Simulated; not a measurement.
The thorium ion Th59+, 31 electrons, occupied as [Ar] 3d10 4s2 4p1 (the NIST ground configuration). All-electron calculation, scalar-relativistic Kohn-Sham, PBE, spin-polarised, spherical densities, point nucleus; open shells are filled with parallel spins first (spin-orbit coupling, left out, can overturn this in heavy ions). Program: a radial shooting solver on a logarithmic mesh with Libxc functionals.

Radial electron density D(r) = 4 pi r^2 rho(r):

r (bohr),D(r) (e/bohr),spin D(r)
0.0007065,12.46,-0.0000953
0.000891,17.08,-0.0000946
0.001133,23.46,-0.0000492
0.001429,31.50,0.000101
0.001816,42.10,0.000512
0.002309,55.19,0.00150
0.002911,70.05,0.00361
0.003701,86.96,0.00830
0.004705,103.9,0.0181
0.005934,117.9,0.0371
0.007543,127.0,0.0749
0.009513,128.6,0.141
0.01209,122.8,0.258
0.01537,114.3,0.439
0.01939,112.2,0.665
0.02465,124.4,0.889
0.03133,149.2,0.959
0.03951,169.3,0.730
0.05023,165.9,0.239
0.06335,141.4,-0.00256
0.08053,125.7,0.615
0.1024,139.4,1.70
0.1291,148.3,1.56
0.1641,113.0,0.167
0.207,59.76,0.738
0.2631,28.36,3.80
0.3345,15.08,4.38
0.4218,5.348,1.99
0.5363,0.7673,0.333
0.6817,0.03551,0.0179
0.8597,0.0004881,0.000285

D(r) has 3 maxima, at r = 0.00885, 0.0435, 0.123 bohr, and minima at 0.0182, 0.0805 bohr, inside which lie 1.87, 10.94 electrons.

Timing: the calculation behind this took 0.22 s on one thread (processor not recorded).
